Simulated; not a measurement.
Geometry optimisation, RKS PBE-D4/def2-SVP.

input.yaml

```yaml
crystal:
  periodic: [false, false, false]
  atoms:
    - { symbol: B, position_ang: [0.207982, -0.431304, -0.403285] }
    - { symbol: H, position_ang: [-0.432484, -0.105578, 1.881983] }
    - { symbol: F, position_ang: [1.211579, 0.440145, -0.398108] }
    - { symbol: F, position_ang: [-1.01286, -0.006154, -0.74696] }
    - { symbol: O, position_ang: [0.471994, -1.756135, -0.127632] }
    - { symbol: C, position_ang: [-0.576088, -2.713111, -0.129369] }
    - { symbol: H, position_ang: [-0.125001, -3.721313, -0.217906] }
    - { symbol: H, position_ang: [-1.156485, -2.671485, 0.819645] }
    - { symbol: H, position_ang: [-1.28358, -2.556973, -0.970718] }
    - { symbol: H, position_ang: [-0.022656, -0.686192, 1.75195] }
basis:
  gaussian: { orbitals: def2-SVP }
hamiltonian:
  xc: pbe
  dispersion: d4
relax:
  f_tol: 0.03
  max_steps: 50
```

Command:

```bash
$ dft run input.yaml --threads 2 --pin off --max-ram 3072MiB --backend cpu --events-out ev --progress --plain --runs-dir out
```

Where does it end, and by what steps?

It converged. The force dipped under the threshold on the way, but the program's further checks kept it going. After 18 steps the energy has fallen by 0.140 eV; H10 moved furthest, 0.54 Å.

| step | energy less start (eV) | largest force component (eV/Å) | accepted |
| --- | --- | --- | --- |
| 0 | 0.0000 | 1.483 | yes |
| 1 | -0.1095 | 0.503 | yes |
| 2 | -0.1235 | 0.486 | yes |
| 3 | -0.1342 | 0.140 | yes |
| 4 | -0.1355 | 0.049 | yes |
| 5 | -0.1364 | 0.043 | yes |
| 6 | -0.1372 | 0.035 | yes |
| 7 | -0.1374 | 0.068 | yes |
| 8 | -0.1374 | 0.089 | no |
| 9 | -0.1378 | 0.012 | yes |
| 10 | -0.1379 | 0.090 | yes |
| 11 | -0.1381 | 0.073 | yes |
| 12 | -0.1387 | 0.043 | yes |
| 13 | -0.1386 | 0.045 | no |
| 14 | -0.1390 | 0.007 | yes |
| 15 | -0.1394 | 0.017 | yes |
| 16 | -0.1394 | 0.086 | yes |
| 17 | -0.1399 | 0.033 | yes |
| 18 | -0.1403 | 0.020 | yes |

```xyz
10
Properties=species:S:1:pos:R:3
B 0.289 -0.498 -0.577
H -0.744 -0.060 2.116
F 1.323 0.336 -0.663
F -0.940 -0.012 -0.800
O 0.515 -1.798 -0.290
C -0.553 -2.729 -0.171
H -0.175 -3.729 -0.461
H -0.906 -2.778 0.882
H -1.414 -2.461 -0.818
H -0.112 -0.478 2.241
```

Time of the run: 32 s on 2 threads of Arm Neoverse V2, with other jobs on the host, peak memory 0.15 GiB.
